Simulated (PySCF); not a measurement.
Constitutional and geometric isomers with formula CH5BN2. Gas-phase values, no solvent. One relaxed conformer stands for each flexible species; it need not be the lowest. Strings in code marks are SMILES.

Computed with PySCF with PBE-D3(BJ)/def2-TZVP // B3LYP-D3(BJ)/def2-TZVP. Excitations are Tamm–Dancoff values on a coarser integration grid. The basis has no diffuse functions, so Rydberg states are missing or too high.

| species | S1 oscillator strength | LUMO (eV) | S1–T1 gap (TDA) (eV) | S1 excitation (TDA) (eV) | HOMO–LUMO gap (eV) |
|---|---|---|---|---|---|
| `B=C(N)N` (N–C–N–H torsion -64°, N–C–N–H torsion -64°) | 0.003 | -2.49 | 0.64 | 1.62 | 1.48 |
| `NCB=N` (N–B–C–N torsion 0°, B–C–N–H torsion -58°) | 0.020 | -0.37 | 0.43 | 5.39 | 5.19 |
| `C=NBN` (C–N–B–N torsion -91°, N–B–N–H torsion -173°) | 0.000 | -1.64 | 0.57 | 4.01 | 3.79 |
| `[H]/N=B/NC` (C–N–B–N torsion 81°) | 0.006 | -0.24 | 0.21 | 5.31 | 5.24 |
| `[H]/N=C/NB` (H–B–N–C torsion 0°, B–N–C–N torsion 0°) | 0.001 | -2.01 | 0.48 | 4.57 | 4.35 |
| `B=NCN` (B–N–C–N torsion -12°, N–C–N–H torsion -177°) | 0.001 | -0.33 | 0.16 | 5.24 | 5.19 |
| `C(/N)(=N\[H])B` (H–B–C–N torsion -122°, N–C–N–H torsion 7°) | 0.003 | -2.91 | 0.67 | 3.30 | 3.09 |
| `[H]/N=C\BN` (N–C–B–N torsion -180°, C–B–N–H torsion 0°) | 0.001 | -2.31 | 0.84 | 3.70 | 3.29 |
